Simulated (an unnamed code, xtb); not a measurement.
Relative energy of two isomers of C2H8FNSi

Structure a: `C[Si](C)(N)F`, a singlet. Structure b: `C[Si@@H](F)CN`, a singlet. Both are isolated molecules in the gas phase, relaxed with PBE0-D3(BJ)/def2-SVP; the shapes shown needn't be the lowest conformers.

a (Å):

```yaml
atoms:
  - { symbol: C, position_ang: [-0.4450, 2.0307, -0.2755] }
  - { symbol: C, position_ang: [0.2007, -0.3914, 1.6012] }
  - { symbol: F, position_ang: [1.6652, 0.2392, -0.7014] }
  - { symbol: N, position_ang: [1.9044, 1.9778, 1.4607] }
  - { symbol: Si, position_ang: [0.8631, 0.9783, 0.5286] }
  - { symbol: H, position_ang: [-1.0818, 2.5178, 0.4784] }
  - { symbol: H, position_ang: [-1.0865, 1.4206, -0.9295] }
  - { symbol: H, position_ang: [0.0088, 2.8174, -0.8989] }
  - { symbol: H, position_ang: [-0.4257, -1.0782, 1.0117] }
  - { symbol: H, position_ang: [-0.4065, 0.0093, 2.4270] }
  - { symbol: H, position_ang: [1.0208, -0.9840, 2.0365] }
  - { symbol: H, position_ang: [2.2504, 2.8500, 1.0767] }
  - { symbol: H, position_ang: [2.5943, 1.5604, 2.0752] }
```

b (Å):

```xyz
13

C    -0.5111    1.9316   -0.5179
C     0.9446    0.7457    1.9313
F     0.8411   -0.5617   -0.5565
N     2.1604    1.4230    1.5087
Si   -0.0933    0.3764    0.4102
H    -1.2637    2.5210    0.0292
H    -0.9057    1.7155   -1.5219
H     0.4007    2.5409   -0.6119
H    -1.2998   -0.4308    0.7613
H     0.3439    1.4273    2.5615
H     1.0877   -0.1758    2.5366
H     2.7321    1.6951    2.3051
H     2.7309    0.8001    0.9404
```

Q: Estimate E(b) − E(a) at the level CCSD(T)/def2-SVP + ΔMP2/def2-TZVPP.

A: Calculated at CCSD(T)/def2-SVP + ΔMP2/def2-TZVPP: E(b) − E(a) = +39.6 kcal/mol, so structure a lies lower.

The same difference at several levels:

| level | geometry | E(b) − E(a) (kcal/mol) | departure from the last row (kcal/mol) | job, with rough time for the two |
| --- | --- | --- | --- | --- |
| GFN2-xTB | GFN2-xTB | +19.7 | −19.9 | optimisation |
| HF/STO-3G | GFN2-xTB | +27.1 | −12.5 | single point, 0.56 s |
| r2SCAN-D4/def2-SVP | GFN2-xTB | +35.3 | −4.2 | single point, 4.1 s |
| PBE0-D3(BJ)/def2-SVP | PBE0-D3(BJ)/def2-SVP | +35.7 | −3.8 | optimisation, 77 s |
| HF/def2-SVP | PBE0-D3(BJ)/def2-SVP | +36.8 | −2.7 | part of the CCSD(T) run |
| MP2/def2-SVP | PBE0-D3(BJ)/def2-SVP | +37.2 | −2.4 | part of the CCSD(T) run |
| CCSD(T)/def2-SVP | PBE0-D3(BJ)/def2-SVP | +35.4 | −4.2 | single point |
| CCSD(T)/def2-SVP + ΔMP2/def2-TZVPP | PBE0-D3(BJ)/def2-SVP | +39.6 |  | single point, 39 s |

As drawn, b has 1 C–N, 1 Si–H in place of 1 N–Si, 1 C–H.

None of the levels shown reverses the order. The largest departure from CCSD(T)/def2-SVP + ΔMP2/def2-TZVPP is that of GFN2-xTB, 19.9 kcal/mol. The last row adds to CCSD(T) the change of the MP2 difference between the two basis sets, here +4.2 kcal/mol, a large step that makes the value less sure.

With thermal terms from frequencies at re-optimised GFN2-xTB minima (ideal gas, soft modes damped towards free rotors, one conformer each, 298.15 K, 1 atm): on the last row, ΔE + ΔZPE = +39.2, ΔH = +38.7, ΔG = +39.7 kcal/mol.

The correlated steps freeze 9 core orbitals. Mirror images aren't counted in ΔG. Programs: unnamed code, xtb 6.7.1; the last row on 2 threads of Intel(R) Xeon(R) Platinum 8259CL CPU @ 2.50GHz (Skylake/Cascade Lake) on a shared host.
